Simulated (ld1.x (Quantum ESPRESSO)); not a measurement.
# PBEsol TM dataset for oxygen (O), scalar-relativistic all-electron reference.

* Element: O (Z = 8)
* Generator: ld1.x (Quantum ESPRESSO) 7.5
* Type: norm-conserving Troullier–Martins (Kleinman–Bylander form)
* Functional: PBEsol
* Relativity: scalar-relativistic
* Frozen core: [He]
* Valence charge: 6
* Reference configuration: 2s2 2p4
* Partial waves: 2s (bound): rc 0.80 bohr; 2p (bound): rc 2.05 bohr
* Local potential: all-electron potential smoothed inside 1.75 bohr (lloc = -2)
* Core correction: Bessel-smoothed model core, default radius (core density twice the valence density)

All-electron outer shells of the reference configuration (PBEsol, scalar-relativistic, ld1.x):

```
shell  level (eV)  outermost node (bohr)  outermost maximum (bohr)
   1s     -512.77                      –                      0.13
   2s      -23.81                   0.28                      0.87
   2p       -8.97                      –                      0.82
```

What the tests gave:

* Cutoffs needed: 80 Ry and 200 Ry (the cutoffs (Ry, on a coarse ladder) from which the occupation-weighted sum of valence levels, in a spherical-Bessel basis at the reference potential, stays within 10 and 1 mRy of its value at 400 Ry)
* Ghost test: no extra level below or beside the all-electron valence levels (s, p, d, f tested) (spherical-Bessel basis up to 400 Ry, 20 bohr box)
* Largest excitation error: +6471 meV (all-electron minus pseudo) for 2s2 2p0, out of 7 test configurations

Generation and tests took about 2.7 s on one core of a shared server CPU.
